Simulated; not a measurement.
# A geometry optimisation of CH6AlMgSi with r2SCAN-D4/def2-SVP

The starting geometry of this gas-phase doublet was optimised with GFN2-xTB.

```yaml
atoms:
  - { symbol: C, position_ang: [-1.6198, 1.3086, -0.0105] }
  - { symbol: Al, position_ang: [-2.1196, -1.8911, 0.8848] }
  - { symbol: Mg, position_ang: [-3.7571, 0.3161, 0.0855] }
  - { symbol: Si, position_ang: [-0.8267, 0.1929, 1.2024] }
  - { symbol: H, position_ang: [-1.5959, 2.3900, 0.1150] }
  - { symbol: H, position_ang: [-1.5031, 1.0252, -1.0591] }
  - { symbol: H, position_ang: [-0.5661, 1.1323, 2.3526] }
  - { symbol: H, position_ang: [-2.6354, -1.9362, -0.6677] }
  - { symbol: H, position_ang: [-1.3504, -3.1981, 1.2950] }
  - { symbol: H, position_ang: [-3.3196, -1.4678, 1.9419] }
```

Predict what becomes of its bonds when it is optimised with r2SCAN-D4/def2-SVP.

New bonds form, giving a structure with H8 bridging Mg3 and Al2, H10 bridging Mg3 and Al2, given below by its coordinates. Contacts that close: Mg3–H8 (2.63 → 2.03 Å), Mg3–H10 (2.61 → 1.96 Å).

The energy falls by 0.71 eV over 11 steps:

```csv
step,E − E(last) (eV)
1,0.710
2,0.267
3,0.075
4,0.024
5,0.004
7,0.000
8,0.000
9,0.000
10,0.000
11,0.000
```

Final geometry (Å):

```yaml
atoms:
  - { symbol: C, position_ang: [-1.7053, 1.3073, -0.0573] }
  - { symbol: Al, position_ang: [-1.8970, -1.9235, 0.9779] }
  - { symbol: Mg, position_ang: [-3.5176, 0.0234, 0.1668] }
  - { symbol: Si, position_ang: [-0.7316, 0.2523, 1.0672] }
  - { symbol: H, position_ang: [-1.7921, 2.3853, 0.1387] }
  - { symbol: H, position_ang: [-1.6001, 1.1007, -1.1365] }
  - { symbol: H, position_ang: [-0.6258, 0.9321, 2.4095] }
  - { symbol: H, position_ang: [-2.5728, -1.6277, -0.5345] }
  - { symbol: H, position_ang: [-1.5868, -3.4155, 1.4060] }
  - { symbol: H, position_ang: [-3.2647, -1.1625, 1.7020] }
```

Frequencies at the end are all real (lowest 160 cm⁻¹). Open shells are spin-unrestricted. Run with an electronic-structure code, 3.1 min on 2 threads of Intel(R) Xeon(R) Processor @ 2.50GHz (Skylake/Cascade Lake), on a shared host.
